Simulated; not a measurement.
Results of a calculation; reference values are marked as such.
Species: the actinium ion Ac4+. Configuration: [Hg] 6p4.75 5f0.25 (fractional occupations, a model configuration).

Code: a radial shooting solver on a logarithmic mesh with Libxc functionals. Model: scalar-relativistic Kohn-Sham, exchange-only B88, spin-polarised, spherical densities, finite nucleus; open shells are filled with parallel spins first (spin-orbit coupling, left out, can overturn this in heavy ions); Fermi nuclear charge, rms radius 5.6697 fm.

Energy parts (Ry):
| part | energy |
|---|---|
| total | -51369.6243 |
| kinetic | 59578.1379 |
| electron-nucleus | -129113.3506 |
| Hartree | 19045.6901 |
| exchange | -880.1017 |

Orbitals (lengths in bohr, moments of r in powers of bohr; <r^-3> diverges for s and p1/2; r(max) is where P^2 peaks; r(90%) holds 90 % of the orbital's charge):
orbital,occ.,eigenvalue (Ry),r(max),r(90%),<r^-3>
1s up,1,-7866.760,0.008618,0.0264,-
1s down,1,-7866.756,0.008618,0.0264,-
2s up,1,-1454.480,0.05080,0.0939,-
2s down,1,-1454.479,0.05080,0.0939,-
2p up,3,-1222.617,0.04302,0.0909,41310
2p down,3,-1222.615,0.04302,0.0909,41310
3s up,1,-364.5514,0.1435,0.228,-
3s down,1,-364.5481,0.1435,0.228,-
3p up,3,-299.5812,0.1455,0.237,9891
3p down,3,-299.5776,0.1455,0.237,9891
3d up,5,-240.1225,0.1187,0.223,1131
3d down,5,-240.1192,0.1187,0.223,1131
4s up,1,-92.39872,0.3204,0.483,-
4s down,1,-92.39418,0.3204,0.483,-
4p up,3,-71.13647,0.3408,0.524,2551
4p down,3,-71.13186,0.3408,0.524,2551
4d up,5,-48.69845,0.3445,0.559,263.8
4d down,5,-48.69338,0.3445,0.559,263.9
4f up,7,-24.55615,0.3019,0.590,57.70
4f down,7,-24.55036,0.3019,0.590,57.70
5s up,1,-21.73367,0.6738,1.01,-
5s down,1,-21.71896,0.6738,1.01,-
5p up,3,-15.31051,0.7483,1.15,572.2
5p down,3,-15.29356,0.7483,1.15,572.7
5d up,5,-8.32564,0.8567,1.40,46.62
5d down,5,-8.29813,0.8563,1.40,46.85
6s up,1,-5.38217,1.455,2.22,-
6s down,1,-5.29100,1.450,2.22,-
6p up,3,-3.80515,1.718,2.67,99.47
6p down,1.75,-3.70541,1.714,2.68,99.55
5f up,0.25,-2.32883,1.229,2.53,3.873
5f down,0,-2.25610,1.212,2.53,3.979

The highest occupied level is 5f up at -31.685 eV. The spin density at the nucleus is -15.25 e/bohr^3 (1s -1.41, 2s 0.43, 3s 0.18, 4s 0.55, 5s -1.16, 6s -13.83). Summed over all electrons, <r^2> = 46.60 bohr^2, which gives a Langevin (diamagnetic) susceptibility term of -36.9 x 10^-6 cm^3/mol. Spin moment in Bohr magnetons: 1.5.

The calculation behind this needed 0.3 s of wall time on one thread of Arm Neoverse V2. The host was shared with other jobs.
